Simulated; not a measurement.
An input meant for B₃PH₁₀ (charge 0, singlet).

```yaml
crystal:
  periodic: [false, false, false]
  atoms:
    - {symbol: B, position_ang: [1.406686, 0.521708, -0.232723]}
    - {symbol: B, position_ang: [-0.124735, 0.997746, -0.956479]}
    - {symbol: H, position_ang: [1.060517, 0.886668, -1.491043]}
    - {symbol: B, position_ang: [-0.132787, 0.350612, 0.774450]}
    - {symbol: P, position_ang: [-0.987729, -1.382107, 0.546832]}
    - {symbol: H, position_ang: [0.757900, 0.168473, 1.585000]}
    - {symbol: H, position_ang: [2.141593, 1.389231, 0.168504]}
    - {symbol: H, position_ang: [1.873922, -0.585416, -0.387434]}
    - {symbol: H, position_ang: [-0.423116, 2.164620, -1.004824]}
    - {symbol: H, position_ang: [-0.797018, 0.233536, -1.626478]}
    - {symbol: H, position_ang: [-0.954950, 1.097004, 1.253851]}
    - {symbol: H, position_ang: [-2.291161, -1.358612, 0.004101]}
    - {symbol: H, position_ang: [-0.334686, -2.284975, -0.321764]}
    - {symbol: H, position_ang: [-1.194434, -2.198478, 1.688005]}
basis:
  gaussian: {orbitals: 6-31G}
total_charge: 3
magnetization: {spin_polarized: true, initial_magnetization: 1}
hamiltonian: {xc: {name: HF}}
correlation: {method: bccd_t}
```

```sh
$ dft run in.yaml --threads 4 --pin off --events-out ev --progress --plain --max-ram 3916MiB
```

Output, abridged:

```
Functional definition: HF
838 factors; integrals over basis functions are off by at most 2.2e-4 eV
mean field evaluation 1: about -11385.2641 eV, gradient 2.2e1 eV
mean field evaluation 2: about -11385.2660 eV, gradient 2.2e1 eV
mean field evaluation 4: about -11389.6146 eV, gradient 3.7e0 eV
mean field evaluation 8: about -11389.6942 eV, gradient 2.5e0 eV
mean field evaluation 16: about -11392.1501 eV, gradient 1.1e-2 eV
mean field evaluation 32: about -11386.0345 eV, gradient 2.5e1 eV
mean field evaluation 64: about -11392.1516 eV, gradient 4.8e-3 eV
mean field evaluation 96: about -11391.0652 eV, gradient 2.2e0 eV
mean field evaluation 128: about -11391.3389 eV, gradient 2.3e0 eV
mean field evaluation 160: about -11392.1233 eV, gradient 5.1e-1 eV
mean field evaluation 192: about -11390.9637 eV, gradient 2.0e0 eV
mean field evaluation 224: about -11392.1085 eV, gradient 1.0e0 eV
mean field evaluation 256: about -11392.0857 eV, gradient 2.5e-2 eV
mean field evaluation 288: about -11392.0720 eV, gradient 3.6e-4 eV
mean field evaluation 320: about -11391.3659 eV, gradient 2.0e-1 eV
mean field evaluation 352: about -11391.3724 eV, gradient 1.8e-1 eV
mean field evaluation 384: about -11391.4779 eV, gradient 6.8e-1 eV
mean field evaluation 416: about -11391.5391 eV, gradient 2.8e-1 eV
mean field evaluation 448: about -11389.7089 eV, gradient 2.6e0 eV
mean field evaluation 480: about -11390.2896 eV, gradient 3.7e0 eV
mean field evaluation 512: about -11392.0409 eV, gradient 2.3e-3 eV
mean field evaluation 544: about -11389.3496 eV, gradient 3.6e-1 eV
mean field evaluation 576: about -11390.8132 eV, gradient 5.3e0 eV
mean field evaluation 608: about -11390.2705 eV, gradient 2.1e-1 eV
mean field evaluation 640: about -11390.5410 eV, gradient 3.1e0 eV
mean field evaluation 672: about -11389.8478 eV, gradient 5.2e0 eV
mean field evaluation 704: about -11389.5308 eV, gradient 1.8e0 eV
mean field evaluation 736: about -11391.9494 eV, gradient 3.2e-2 eV
[...]
reference -11392.07198880 eV, -418.6509237647 hartree; 11, 10 occupied and 41, 42 virtual orbitals, 838 factors
second order -6.87171055 eV of doubles, -0.00000000 eV of singles
cycle   1  -8.63472092 eV  change    1.2e-2 eV  update   3.7e-2
cycle   2  -8.62588067 eV  change    8.8e-3 eV  update   8.8e-3
cycle   3  -8.61783262 eV  change    8.0e-3 eV  update   5.3e-3
cycle   4  -8.61613566 eV  change    1.7e-3 eV  update   3.6e-3
cycle   5  -8.61824517 eV  change   -2.1e-3 eV  update   2.9e-3
cycle   6  -8.61972400 eV  change   -1.5e-3 eV  update   2.3e-3
cycle   7  -8.62037258 eV  change   -6.5e-4 eV  update   1.8e-3
cycle   8  -8.62076142 eV  change   -3.9e-4 eV  update   1.5e-3
cycle   9  -8.62154477 eV  change   -7.8e-4 eV  update   1.3e-3
cycle  10  -8.62231077 eV  change   -7.7e-4 eV  update   1.1e-3
cycle  11  -8.62338842 eV  change   -1.1e-3 eV  update   9.3e-4
cycle  12  -8.62421434 eV  change   -8.3e-4 eV  update   7.1e-4
cycle  13  -8.62425530 eV  change   -4.1e-5 eV  update   4.9e-4
cycle  14  -8.62463675 eV  change   -3.8e-4 eV  update   3.4e-4
cycle  15  -8.62444225 eV  change    1.9e-4 eV  update   2.5e-4
cycle  16  -8.62483094 eV  change   -3.9e-4 eV  update   2.0e-4
cycle  17  -8.62463055 eV  change    2.0e-4 eV  update   1.6e-4
cycle  18  -8.62481378 eV  change   -1.8e-4 eV  update   1.3e-4
cycle  19  -8.62468916 eV  change    1.2e-4 eV  update   1.0e-4
cycle  20  -8.62471466 eV  change   -2.5e-5 eV  update   6.9e-5
cycle  21  -8.62469193 eV  change    2.3e-5 eV  update   4.8e-5
cycle  22  -8.62468774 eV  change    4.2e-6 eV  update   3.5e-5
cycle  23  -8.62468379 eV  change    3.9e-6 eV  update   2.7e-5
cycle  24  -8.62468269 eV  change    1.1e-6 eV  update   1.9e-5
perturbative correction -0.37033007 eV, -0.0136093790 hartree
Total energy: -11401.06700156 eV, -418.9814843866 hartree
```

Q: What is wrong with this run?

A: The charge is far from what the species holds (3 typed, 0 meant). Self-consistency was reached. The result belongs to that input, not to the species as meant. T1 of the charge 3 doublet is large (up to 0.052), so the single-reference result is doubtful. The charge 3 doublet is spin-contaminated (final ⟨S²⟩ up to 1.83, 0.75 for a pure state).

Time and hardware: the run behind this (14 atoms in its input) needed 33 s on 4 threads of Arm Neoverse V2. The host was shared with other jobs. The program was a development build.
